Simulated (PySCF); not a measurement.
This PySCF input asks for the NMR shieldings of `[GeH2]([CH2]C=C)[O][SiH2]C#CC`, C₆H₁₂GeOSi; the geometry comes from GFN2-xTB.

```python
import basis_set_exchange as bse
import numpy as np
from pyscf import gto, dft
from pyscf.prop import nmr

atoms = """
C    -1.524168    0.414621    1.131238
C    -1.531278    1.030955   -0.037340
C    -2.143955    0.478957   -1.273912
Ge   -0.734193   -0.112067   -2.556385
O     0.126837   -1.463010   -1.894624
Si    0.813731   -2.133929   -0.577305
C     1.531099   -0.844647    0.535508
C     1.975381    0.024452    1.242251
C     2.502939    1.064762    2.097771
H    -1.996898   -0.544112    1.266888
H    -1.050118    0.840163    1.998382
H    -1.045375    1.993276   -0.148122
H    -2.756529    1.235142   -1.767609
H    -2.775956   -0.379467   -1.040490
H    -1.263420   -0.675317   -3.857423
H     0.320048    0.938485   -2.835053
H     1.857846   -2.985495   -1.148264
H    -0.231884   -2.866545    0.147000
H     2.527387    0.721864    3.132125
H     1.874550    1.953310    2.034081
H     3.515036    1.325546    1.789204
"""
names = dict.fromkeys(["C", "Ge", "O", "Si", "H"], "pcSseg-1")
basis = {el: gto.basis.parse(bse.get_basis(n, elements=[el], fmt="nwchem")) for el, n in names.items()}
mol = gto.M(atom=atoms, basis=basis, charge=0, verbose=0)
mf = dft.RKS(mol, xc="PBE0")
mf.grids.level = 2
mf.grids.alignment = dft.numint.BLKSIZE   # the property module wants whole blocks of grid points
mf.conv_tol = 1e-9
mf.kernel()

calc = nmr.RKS(mf)   # GIAO
C = mf.mo_coeff
Co = C[:, mf.mo_occ > 0]
resp = mf.gen_response(singlet=True, hermi=2)
def vind(x):   # induced exchange potential for any number of trial vectors
    d = np.einsum("pi,xij,qj->xpq", C, 2 * x.reshape(-1, C.shape[1], Co.shape[1]), Co, optimize=True)
    return np.einsum("xpq,pi,qj->xij", resp(d - d.transpose(0, 2, 1)), C, Co, optimize=True).ravel()
mo1, _ = nmr.rhf.solve_mo1(calc, with_cphf=vind)
sigma = calc.kernel(mo1)
for i, s in enumerate(sigma):   # ppm
    w = np.linalg.eigvalsh((s + s.T) / 2)
    print("%2d %-2s iso %8.1f  s11 %8.1f  s22 %8.1f  s33 %8.1f" % (i, mol.atom_pure_symbol(i), w.mean(), *w))
```

Task: Give the expected output.

Result: 
```
 0 C  iso     60.7  s11    -55.2  s22     79.6  s33    157.5
 1 C  iso     46.6  s11    -72.6  s22     50.7  s33    161.5
 2 C  iso    156.7  s11    141.4  s22    157.1  s33    171.7
 3 Ge iso   1360.5  s11   1224.0  s22   1337.6  s33   1520.0
 4 O  iso    324.1  s11    246.9  s22    350.2  s33    375.2
 5 Si iso    401.2  s11    362.2  s22    382.2  s33    459.2
 6 C  iso     96.9  s11      7.2  s22     19.4  s33    264.3
 7 C  iso     73.0  s11    -16.9  s22    -13.7  s33    249.5
 8 C  iso    180.9  s11    172.2  s22    173.4  s33    197.1
 9 H  iso     26.1  s11     21.8  s22     26.5  s33     29.9
10 H  iso     26.3  s11     22.4  s22     27.3  s33     29.0
11 H  iso     25.5  s11     22.9  s22     25.7  s33     28.0
12 H  iso     29.8  s11     25.3  s22     27.5  s33     36.6
13 H  iso     29.4  s11     26.1  s22     27.9  s33     34.1
14 H  iso     26.4  s11     19.4  s22     21.6  s33     38.1
15 H  iso     26.4  s11     20.2  s22     22.2  s33     36.9
16 H  iso     26.6  s11     22.4  s22     24.8  s33     32.5
17 H  iso     26.5  s11     23.8  s22     24.5  s33     31.3
18 H  iso     29.7  s11     24.8  s22     27.6  s33     36.6
19 H  iso     29.7  s11     24.6  s22     29.2  s33     35.3
20 H  iso     29.6  s11     24.6  s22     27.6  s33     36.7
```

These numbers come from an equivalent density-fitted implementation of the same equations, which agrees with the script to about 0.01 ppm for H and up to a few tenths of a ppm for heavy atoms, so last digits may differ.

Relativistic effects, spin–orbit coupling among them, are left out; they matter for Ge and for the light atoms bonded to it.

Size and cost of the density-fitted run: 244 basis functions, 68 s wall time on 1 thread of an Arm Neoverse V2, shared host; peak memory 1.2 GiB.
